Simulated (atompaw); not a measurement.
## Building the PAW (atompaw) potential for Np (Z = 93) (PBE, scalar-relativistic).

neptunium (Np), PAW, made with atompaw 4.2.0.5 (PBE, scalar-relativistic). Core [Rn], reference 5f4 6d1 7s1.5 7p0.5. Waves: 7s (bound): rc 3.00 bohr; 7s channel at 0.05 Ry: rc 3.00 bohr; 7p (bound): rc 3.00 bohr; 7p channel at 0.8 Ry: rc 3.00 bohr; 6d (bound): rc 3.00 bohr; 6d channel at 0.15 Ry: rc 3.00 bohr; 5f (bound): rc 3.00 bohr; 5f channel at 1 Ry: rc 1.40 bohr. Local part: bessel scheme, radius 2.55 bohr. Core correction: smooth core density matched at 1.65 bohr. Augmentation charge: besselshape compensation charge, radius 2.50 bohr; PAW radius 3.00 bohr; waves and projectors: custom polynom gramschmidtortho.

All-electron outer shells of the reference configuration (PBE, scalar-relativistic, ld1.x):

```
shell  level (eV)  outermost node (bohr)  outermost maximum (bohr)
   6s      -50.70                   0.76                      1.32
   6p      -24.74                   0.87                      1.58
   5f       -5.00                   0.43                      1.02
   7s       -4.77                   1.71                      3.38
   6d       -2.84                   1.05                      2.35
   7p       -1.49                   2.17                      4.85
```

(1) Estimate the cutoffs (Ry, on a coarse ladder) from which the occupation-weighted sum of valence levels, in a spherical-Bessel basis at the reference potential, stays within 10 and 1 mRy of its value at 400 Ry.

(2) What does a ghost test show?

(3) Is the overlap operator S = 1 + Σ q|β⟩⟨β| positive definite (Bessel basis up to 400 Ry)?

(4) Which valence shell sets the plane-wave cutoff?

Answers

(1) 12 Ry and 25 Ry.

(2) Ghost states, extra bound levels that the all-electron valence spectrum of the same l lacks: p at -24.9 eV, s at -15.0 eV. A true bound ghost makes a file unfit for plane-wave use.

(3) Yes: its lowest eigenvalue is 0.36 (s channel).

(4) 5f: its level needs 15 Ry to come within 1 mRy, against 10 Ry for 6d.

Cost: the atompaw run behind this took 10 s on one thread (processor not recorded).
